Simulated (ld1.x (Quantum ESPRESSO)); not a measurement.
BLYP ultrasoft dataset for carbon, fully relativistic all-electron reference.

C (Z = 6), ultrasoft, made with ld1.x (Quantum ESPRESSO) 7.5 (BLYP, fully relativistic). Core [He], reference 2s2 2p2. Waves: 2s (bound): rcut 1.25, rcutus 1.30 bohr; 2s channel at -0.35 Ry: rcut 1.25, rcutus 1.30 bohr; 2p (bound): rcut 2.05, rcutus 3.80 bohr; 2p channel at 1.9 Ry: rcut 2.05, rcutus 3.80 bohr; 3d channel at 0.15 Ry: rcut 1.75, rcutus 2.30 bohr; 3d channel at 2.8 Ry: rcut 1.75, rcutus 2.30 bohr. Local part: all-electron potential smoothed inside 1.40 bohr (lloc = -1). Core correction: a·sin(br)/r model core inside 1.05 bohr. Augmentation charge: PSQ, inside the norm-conserving radii.

Open shells are filled in proportion to 2j + 1 (rel_dist='average').

Task: Estimate the cutoffs (Ry, on a coarse ladder) from which the occupation-weighted sum of valence levels, in a spherical-Bessel basis at the reference potential, stays within 10 and 1 mRy of its value at 400 Ry.

Result: 8 Ry and 10 Ry.

Task: Does the potential have ghost states?

Result: No extra level below or beside the all-electron valence levels (s, p1/2, p3/2, d3/2, d5/2, f tested).

Task: Is the overlap operator S = 1 + Σ q|β⟩⟨β| positive definite (Bessel basis up to 400 Ry)?

Result: Yes: its lowest eigenvalue is 0.55 (s channel).

Task: Which valence shell sets the plane-wave cutoff?

Result: 2s: its level needs 10 Ry to come within 1 mRy, against 6 Ry for 2p.

Its largest configuration-test error is +271 meV (2s2 2p0). Test run stopped at test 3 of 7 (negative rho).

Timing: the calculation behind this took 1.7 s of wall time on one thread (processor not recorded).
